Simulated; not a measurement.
Input and output for Cu(CNMe)(NH2) (C2H5CuN2).

```yaml
crystal:
  periodic: [false, false, false]
  atoms:
    - {symbol: Cu, position_ang: [0.005364, 0.096795, -1.686062]}
    - {symbol: C, position_ang: [0.001747, 0.072127, 0.092175]}
    - {symbol: N, position_ang: [-0.000617, 0.021878, 1.270718]}
    - {symbol: C, position_ang: [-0.007028, -0.016579, 2.674928]}
    - {symbol: H, position_ang: [-0.740608, -0.755197, 3.035023]}
    - {symbol: H, position_ang: [-0.269725, 0.971093, 3.087018]}
    - {symbol: H, position_ang: [0.988415, -0.300321, 3.050676]}
    - {symbol: N, position_ang: [0.009550, 0.157551, -3.483242]}
    - {symbol: H, position_ang: [0.824764, -0.135679, -4.019065]}
    - {symbol: H, position_ang: [-0.811872, -0.111668, -4.022180]}
basis:
  gaussian: {orbitals: STO-3G}
hamiltonian: {xc: {name: BLYP}, dispersion: d3bjatm}
accuracy: high
scf: {omitted_lower_state_checks: [starts]}
output: {forces: true}
```

```sh
$ dft run in.yaml --threads 4 --pin off --events-out ev --progress --plain --max-ram 3916MiB
```

Shortened log:

```
Functional definition: BLYP
747 factors; integrals over basis functions are off by at most 1.4e-8 eV
mean field evaluation 1: about -48520.8973 eV, gradient 1.9e2 eV
mean field evaluation 2: about -48661.1388 eV, gradient 1.9e2 eV
mean field evaluation 4: about -49125.0687 eV, gradient 9.1e1 eV
mean field evaluation 8: about -48787.2489 eV, gradient 4.4e2 eV
mean field evaluation 16: about -49193.4891 eV, gradient 4.2e-1 eV
mean field evaluation 32: about -49193.4608 eV, gradient 1.0e-5 eV
mean field -49193.46080648 eV, -1807.8263401128 hartree, gradient 2.0e-8 eV, S^2 0.000000; 0 other end points of the search recorded, 0 dependent functions left out
reference -49193.46086164 eV, -1807.8263421397 hartree; 30, 30 occupied and 13, 13 virtual orbitals, 747 factors
Total energy: -49193.82594321 eV, -1807.8397586401 hartree
Atom 0 at     0.005364     0.096795    -1.686062 Å, force     0.001723     0.195812     1.053080 eV/Å
Atom 1 at     0.001747     0.072127     0.092175 Å, force     0.024809     0.338237   -13.935346 eV/Å
Atom 2 at    -0.000617     0.021878     1.270718 Å, force    -0.017940    -0.177159     4.376274 eV/Å
Atom 3 at    -0.007028    -0.016579     2.674928 Å, force    -0.000916    -0.001513     1.176758 eV/Å
Atom 4 at    -0.740608    -0.755197     3.035023 Å, force    -0.441458    -0.438899     0.317352 eV/Å
Atom 5 at    -0.269725     0.971093     3.087018 Å, force    -0.155577     0.568071     0.343003 eV/Å
Atom 6 at     0.988415    -0.300321     3.050676 Å, force     0.605517    -0.173671     0.354621 eV/Å
Atom 7 at     0.009550     0.157551    -3.483242 Å, force    -0.014316     0.036516     8.015266 eV/Å
Atom 8 at     0.824764    -0.135679    -4.019065 Å, force     1.526797    -0.196129    -0.847800 eV/Å
Atom 9 at    -0.811872    -0.111668    -4.022180 Å, force    -1.528640    -0.151265    -0.853206 eV/Å
Dipole moment:    -0.003001    -0.157327     0.173465 e Å
Checks for a lower state left out: starts
```

Hardware: 4 threads of AMD EPYC 7R43 on a shared host. Wall time 8 s.
